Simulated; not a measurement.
Species: B2+. Configuration: [He] 2p1 (not the ground configuration). Method: Dirac Kohn-Sham, LDA (Slater exchange, Perdew-Wang correlation), spin-unpolarised, spherical densities, finite nucleus; open shells fill j = l - 1/2 first; Fermi nuclear charge, rms radius 2.406 fm; computed with a radial shooting solver on a logarithmic mesh with Libxc functionals.

Unscreened Slater integrals over Kohn-Sham orbitals (cm^-1). Large and small components are both included. Empty in this configuration: 2p3/2.

\begin{tabular}{lr}
integral & value \\ \hline
F0(2p1/2,2p1/2) & 124740 \\
F0(2p1/2,1s1/2) & 172810 \\
G1(2p1/2,1s1/2) & 20461 \\
F0(2p1/2,2p3/2) & 124720 \\
G2(2p1/2,2p3/2) & 58810 \\
F0(1s1/2,1s1/2) & 627160 \\
F0(1s1/2,2p3/2) & 172740 \\
G1(1s1/2,2p3/2) & 20447 \\
F0(2p3/2,2p3/2) & 124700 \\
F2(2p3/2,2p3/2) & 58810 \\
\end{tabular}

Time and hardware: the calculation behind this took 0.02 s of wall time on one thread (processor not recorded).
